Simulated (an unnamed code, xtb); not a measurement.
A geometry optimisation of CH3F2Si+ with r2SCAN-D4/def2-SVP

The starting geometry of this gas-phase singlet was built from a drawn formula by distance geometry and a force field; its bonds are those of `[CH2+][SiH](F)F`.

```xyz
7

C     0.5304   -1.2638    0.1368
F    -0.8152    1.0844   -0.4486
F    -1.8817   -1.1827   -1.1432
Si   -1.0561   -0.4561   -0.0313
H     1.4330   -0.6469    0.3973
H     0.5955   -2.3015   -0.1186
H    -1.7958   -0.4807    1.3035
```

**Question.** Where would you expect an optimisation with r2SCAN-D4/def2-SVP to take it?

**Answer.** It rearranges to `C[Si+](F)F`. Contacts that open: Si4–H7 (1.53 → 2.39 Å). Contacts that close: C1–H7 (2.72 → 1.11 Å).

The energy falls by 3.19 eV over 17 steps:

```csv
step,E − E(last) (eV)
1,3.194
3,2.784
5,2.680
6,2.601
8,2.155
10,1.055
12,0.349
13,0.147
15,0.007
17,0.000
```

Final geometry (Å):

| atom | x (Å) | y (Å) | z (Å) |
| --- | --- | --- | --- |
| C | 0.1491 | -1.1738 | 0.4897 |
| F | -1.0807 | 1.2720 | -0.6449 |
| F | -2.1500 | -1.0002 | -1.3729 |
| Si | -1.0392 | -0.2888 | -0.5292 |
| H | 1.0900 | -0.6027 | 0.5584 |
| H | 0.3173 | -2.1861 | 0.0864 |
| H | -0.2762 | -1.2676 | 1.5083 |

From the same start GFN2-xTB reaches the same bonding as this run.

The end wasn't checked by frequencies. Run with the unnamed code, 67 s on 1 thread of Arm Neoverse N1, on a shared host.
